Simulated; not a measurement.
Reactions of `C=C(O)OC`.

Calculated with an electronic-structure code (gas phase, PBE0-D4/def2-TZVP geometries, no zero-point term in ΔE). CBS: MP2 limit from def2 TZ/QZ plus the TZ coupled-cluster correction, frozen cores. This one scheme is used for every species. Functionals use def2-TZVPP. Triplets are unrestricted, without spin–orbit coupling. def2 core potentials past Kr. For Br, Sn outer-core shells are correlated without core-valence functions, which leaves a few kJ/mol of doubt a bond. Scalar relativity is left out up to krypton. One conformer a species, not always the lowest.

```csv
reaction,PBE0-D4 (kJ/mol),ωB97X-V (kJ/mol),CCSD(T)/CBS(def2) (kJ/mol)
`C=C(O)OC` + `C#C` → `C#CC(=C)O` + CH₃OH,-14,-4,-13
`C=C(O)OC` → `C=COCO`,25,23,19
`C=C(O)OC` → `CC=C(O)O`,-41,-35,-39
`C=C(O)OC` + HBr → `C=C(Br)OC` + H₂O,25,30,14
`C=C(O)OC` → `CCOC=O`,-89,-96,-90
`C=C(O)OC` → `[CH2]` (triplet) + `C=C(O)O`,393,410,396
`C=C(O)OC` + `[NH2][AlH2]` → `C[NH][AlH2]` + `C=C(O)O`,1,5,5
`C=C(O)OC` → `CCC(=O)O`,-153,-156,-152
`C=C(O)OC` → `COC1CO1`,76,70,82
`C=C(O)OC` + `[CH3][SnH]([OH])[OH]` → `C[O][SnH]([CH3])[OH]` + `C=C(O)O`,22,23,24
```

Largest T1 diagnostic: 0.014, for `CCOC=O`.

Wall times of runs on species here: PBE0-D4/def2-TZVP vibrational analysis (12 runs), 0.8 s to 1.8 min each. They ran on 2 to 4 threads of various AMD EPYC, Arm Neoverse and Intel Xeon processors (where recorded). Some shared hosts; development build.
